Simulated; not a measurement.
C₁₃H₃₀Si₁₃, a nanocrystal cut from zinc blende SiC (hydrogen-capped). The state is a singlet with charge 0. Geometry PBE-D4/def2-SVP.

```xyz
56

Si   -0.909   -1.064    1.924
Si   -1.322    2.010    2.228
Si    1.008    0.582    3.756
Si    2.050   -0.586    1.056
Si    1.647    2.490    1.357
Si   -3.236    0.346    0.404
Si   -2.815   -2.742    0.110
Si    0.138   -2.248   -0.768
Si   -2.185   -0.841   -2.296
Si   -0.268    0.817   -0.464
Si    2.695    1.305   -1.336
Si    0.777   -0.362   -3.165
Si    3.103   -1.785   -1.626
C    -0.768    0.417    3.110
C    -2.689   -1.253    1.278
C    -3.099    1.808    1.602
C     0.257   -0.783    0.444
C    -0.144    2.272    0.761
C     2.132    0.886    2.259
C     3.185   -0.303   -0.445
C     2.793    2.760   -0.127
C    -2.062    0.604   -1.068
C    -1.663   -2.413   -1.360
C     1.311   -1.932   -2.232
C    -1.013   -0.549   -3.756
C     0.907    1.084   -1.939
H    -0.504   -2.326    2.650
H    -1.230    3.181    3.179
H     1.424   -0.675    4.480
H     1.109    1.729    4.732
H     2.477   -1.844    1.775
H     1.734    3.660    2.309
H    -4.657    0.201   -0.089
H    -2.409   -4.008    0.825
H    -4.237   -2.921   -0.365
H     0.551   -3.519   -0.062
H    -3.608   -0.984   -2.784
H     3.612    1.538   -2.515
H     1.697   -0.126   -4.341
H     3.524   -3.049   -0.916
H     4.039   -1.582   -2.793
H    -1.446    0.232    3.975
H    -3.357   -1.429    2.152
H    -3.785    1.652    2.463
H    -3.423    2.741    1.091
H    -0.452    3.198    0.222
H     3.183    0.981    2.617
H     4.230   -0.202   -0.073
H     3.840    2.885    0.226
H     2.511    3.701   -0.650
H    -2.358    1.541   -1.596
H    -1.719   -3.280   -2.057
H     1.240   -2.802   -2.925
H    -1.085   -1.398   -4.470
H    -1.323    0.367   -4.306
H     0.592    2.018   -2.461
```

Single mean-field runs in def2-SVP, def2-mTZVP are fitted with def2-universal-jkfit.

(1) Estimate the orbital energies around the gap (eV) with HF/6-31G, HF/def2-SVP, r2SCAN-D4/def2-SVP, r2SCAN-D4/def2-mTZVP, r2SCANh-D4/def2-SVP.

## Answers

(1) 
```tsv
orbital	HF/6-31G	HF/def2-SVP	r2SCAN-D4/def2-SVP	r2SCAN-D4/def2-mTZVP	r2SCANh-D4/def2-SVP
HOMO−5	-10.40	-10.60	-6.87	-6.90	-7.30
HOMO−4	-10.40	-10.60	-6.87	-6.90	-7.30
HOMO−3	-10.26	-10.60	-6.81	-6.86	-7.24
HOMO−2	-10.09	-10.34	-6.66	-6.68	-7.09
HOMO−1	-9.69	-10.05	-6.42	-6.45	-6.84
HOMO	-9.69	-10.05	-6.42	-6.45	-6.84
LUMO	3.29	3.12	-0.87	-1.01	-0.60
LUMO+1	3.29	3.12	-0.87	-1.01	-0.60
LUMO+2	3.36	3.21	-0.82	-0.93	-0.55
LUMO+3	4.37	3.99	0.30	0.12	0.58
LUMO+4	4.37	4.39	0.33	0.17	0.61
LUMO+5	4.51	4.39	0.33	0.17	0.61
```

Run times: 5 timed runs behind this (inputs of 56 atoms) took 8.5 to 14 s of wall time each (median 10 s), on one NVIDIA H100 GPU, with 2 threads of AMD EPYC 7R13. Among them: r2SCAN-D4/def2-SVP single point, 8.5 s; r2SCAN-D4/def2-mTZVP single point, 13 s; r2SCANh-D4/def2-SVP single point, 14 s. Launch command: `dft run in.yaml --threads 2 --pin off --events-out ev --progress --plain --max-ram 32768MiB --backend cuda --devices 0, --max-vram 18GiB`. Each time covers all that its run computed. The hosts and some GPUs were shared, so the times are rough. The program was a development build.
